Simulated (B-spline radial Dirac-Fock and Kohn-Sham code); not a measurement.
These are calculated numbers from a radial finite-basis atomic code; the model is Dirac-Fock orbitals of the configuration average with a finite nucleus.

**Question.** This computed X-ray form factor belongs to an atom or ion in its tabulated ground configuration. Which?

```csv
sin θ/λ (Å⁻¹),f₀
0.11,12.969
0.16,12.934
0.3,12.771
0.36,12.673
0.44,12.518
0.53,12.313
0.97,10.973
2.59,6.270
5.71,2.244
```

**Answer.** Xe⁴¹⁺, with 13 electrons in [Ne] 3s2 3p1. f₀ tends to the number of electrons as s goes to zero, which the first rows give only roughly, and the rate of fall reflects the nuclear charge, 54.

**Question.** This computed X-ray form factor belongs to an atom or ion in its tabulated ground configuration. Which?

```csv
sin θ/λ (Å⁻¹),f₀
0.05,10.978
0.35,10.047
0.4,9.797
0.45,9.534
0.5,9.261
0.7,8.142
1,6.564
2,2.841
5,0.960
```

**Answer.** Mn¹⁴⁺, with 11 electrons in [Ne] 3s1. f₀ tends to the number of electrons as s goes to zero, which the first rows give only roughly, and the rate of fall reflects the nuclear charge, 25.

**Question.** This computed X-ray form factor belongs to an atom or ion in its tabulated ground configuration. Which?

```
sin θ/λ (Å⁻¹)      f₀
         0.04  28.995
         0.14  28.944
         0.23  28.850
         0.47  28.381
         0.59  28.035
         1.21  25.272
         1.54  23.342
         1.95  20.760
         3.13  13.832
```

**Answer.** Lr⁷⁴⁺, with 29 electrons in [Ar] 3d10 4s1. f₀ tends to the number of electrons as s goes to zero, which the first rows give only roughly, and the rate of fall reflects the nuclear charge, 103.

**Question.** This computed X-ray form factor belongs to an atom or ion in its tabulated ground configuration. Which?

```csv
sin θ/λ (Å⁻¹),f₀
0.08,34.427
0.14,33.314
0.22,31.168
0.51,22.321
0.78,16.772
1.18,11.087
1.8,6.586
2.23,5.431
6.37,1.323
```

**Answer.** Tc⁸⁺, with 35 electrons in [Ar] 3d10 4s2 4p5. f₀ tends to the number of electrons as s goes to zero, which the first rows give only roughly, and the rate of fall reflects the nuclear charge, 43.
